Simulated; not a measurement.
Ionisation ladder of radon, from Rn LXVII to Rn LXXXVI. Each ion is in the ground configuration listed by NIST, and IE = E(next ion) - E(this ion), with E = 0 for the bare nucleus. Method: Dirac Kohn-Sham, exchange-only PBE, spin-unpolarised, spherical densities, finite nucleus; open shells fill j = l - 1/2 first; Fermi nuclear charge, rms radius 5.6915 fm; computed with a radial shooting solver on a logarithmic mesh with Libxc functionals.

species	configuration	E (hartree)	IE, Delta-SCF (eV)	-e(HOMO) (eV)	HOMO	IE, NIST (eV)	kind	error (eV)
Rn LXVII	[Ar] 3d2	-18824.3244	7629.3	7543.3	3d3/2	7630	theory	-0.7
Rn LXVIII	[Ar] 3d1	-18543.9545	7802.0	7715.4	3d3/2	7800	theory	+2.0
Rn LXIX	[Ar]	-18257.2367	8275.3	8201.2	3p3/2	8260	theory	+15.3
Rn LXX	[Ne] 3s2 3p5	-17953.1268	8423.7	8349.4	3p3/2	8410	theory	+13.7
Rn LXXI	[Ne] 3s2 3p4	-17643.5632	8572.4	8498.0	3p3/2	8570	theory	+2.4
Rn LXXII	[Ne] 3s2 3p3	-17328.5328	8721.3	8646.9	3p3/2	8710	theory	+11.3
Rn LXXIII	[Ne] 3s2 3p2	-17008.0292	9640.6	9558.5	3p1/2	9610	theory	+30.6
Rn LXXIV	[Ne] 3s2 3p1	-16653.7441	9804.6	9722.6	3p1/2	9780	theory	+24.6
Rn LXXV	[Ne] 3s2	-16293.4306	10161.5	10086.3	3s1/2	10120	theory	+41.5
Rn LXXVI	[Ne] 3s1	-15920.0025	10312.3	10236.7	3s1/2	10290	theory	+22.3
Rn LXXVII	[Ne]	-15541.0322	21817	21619	2p3/2	21770	theory	+46.9
Rn LXXVIII	[He] 2s2 2p5	-14739.2752	22215	22016	2p3/2	22160	theory	+54.8
Rn LXXIX	[He] 2s2 2p4	-13922.8946	22614	22414	2p3/2	22600	theory	+14.2
Rn LXXX	[He] 2s2 2p3	-13091.8370	23015	22814	2p3/2	22990	theory	+24.5
Rn LXXXI	[He] 2s2 2p2	-12246.0680	26426	26188	2p1/2	26310	theory	+115.5
Rn LXXXII	[He] 2s2 2p1	-11274.9470	26901	26663	2p1/2	26830	theory	+70.8
Rn LXXXIII	[He] 2s2	-10286.3620	27591	27405	2s1/2	27490	theory	+101.0
Rn LXXXIV	[He] 2s1	-9272.4127	27955	27776	2s1/2	27903.1	theory	+52.0
Rn LXXXV	[He]	-8245.0799	111454	110675	1s1/2	110846.3	theory	+607.3
Rn LXXXVI	1s1	-4149.2340	112906	112220	1s1/2	112842	theory	+64.2

Reference values: NIST Atomic Spectra Database (exp. = measured, semi-emp. = semi-empirical, theory = theoretical value adopted there). Errors are taken from the NIST values before rounding. The ionisation energy per charge of the ion left behind rises most, in proportion, at Rn LXXXV ([He]), from 332.80 to 1311.2 eV. Spin polarisation and multiplet splitting are left out, so open shells lie too high by an amount that depends on their filling.

Beside tabulated values, note that spin-unpolarised runs miss the spin-polarisation part of the exchange energy of open shells.

Cost: 20 timed runs behind this took 0.01 to 0.06 s of wall time each (median 0.03 s), on one thread (processor not recorded).
